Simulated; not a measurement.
Values are calculated unless marked as measured or tabulated.
Isoelectronic series with 3 electrons, each ion in its NIST ground configuration. Level of theory: scalar-relativistic Kohn-Sham, PBE, spin-polarised, spherical densities, finite nucleus; open shells are filled with parallel spins first (spin-orbit coupling, left out, can overturn this in heavy ions); Fermi nuclear charge, rms radius of each element as measured or else 0.836 A^(1/3) + 0.57 fm (a radial shooting solver on a logarithmic mesh with Libxc functionals). Total energies (hartree) and orbital eigenvalues (eV) (* marks an orbital that is empty in some or all of the ions):

ion	configuration	E (hartree)	3s up*	2p up*	2s up	1s down	1s up
Ag44+	[He] 2s1	-2514.56868	-3125.736	-6962.363	-7207.606	-29579.72	-29594.10
Sn47+	[He] 2s1	-2861.63882	-3573.297	-7941.396	-8239.922	-33712.02	-33727.53
I50+	[He] 2s1	-3233.85415	-4054.094	-8988.346	-9350.924	-38145.60	-38162.28
Ba53+	[He] 2s1	-3631.9556	-4569.049	-10104.10	-10543.32	-42889.03	-42906.93
Pr56+	[He] 2s1	-4056.7699	-5119.186	-11289.60	-11820.13	-47951.89	-47971.04
Sm59+	[He] 2s1	-4509.1788	-5705.623	-12545.87	-13184.66	-53344.34	-53364.81
Tb62+	[He] 2s1	-4990.2714	-6329.658	-13873.97	-14640.78	-59079.04	-59100.87
Er65+	[He] 2s1	-5501.0650	-6992.630	-15275.07	-16192.48	-65167.64	-65190.90
Lu68+	[He] 2s1	-6042.8962	-7696.139	-16750.36	-17844.58	-71625.65	-71650.40
W71+	[He] 2s1	-6617.2348	-8441.958	-18301.14	-19602.46	-78470.07	-78496.39
Ir74+	[He] 2s1	-7225.5795	-9231.989	-19928.77	-21471.88	-85718.10	-85746.08
Hg77+	[He] 2s1	-7869.7004	-10068.41	-21634.69	-23459.52	-93390.14	-93419.87
Bi80+	[He] 2s1	-8551.6217	-10953.69	-23420.43	-25572.97	-101509.5	-101541.1
Rn83+	[He] 2s1	-9273.3421	-11890.43	-25287.60	-27820.29	-110098.9	-110132.5
Ac86+	[He] 2s1	-10038.0845	-12882.19	-27237.89	-30212.68	-119195.9	-119231.6
U89+	[He] 2s1	-10847.6627	-13931.80	-29273.12	-32758.95	-128820.4	-128858.4
Am92+	[He] 2s1	-11706.4926	-15044.05	-31395.14	-35474.40	-139023.8	-139064.3
Cf95+	[He] 2s1	-12618.7266	-16223.84	-33605.97	-38374.81	-149853.7	-149896.8
Md98+	[He] 2s1	-13587.5020	-17475.66	-35907.72	-41474.52	-161344.9	-161391.0

Timing: 19 timed runs behind this took 0.09 s of wall time each, on one thread (processor not recorded).
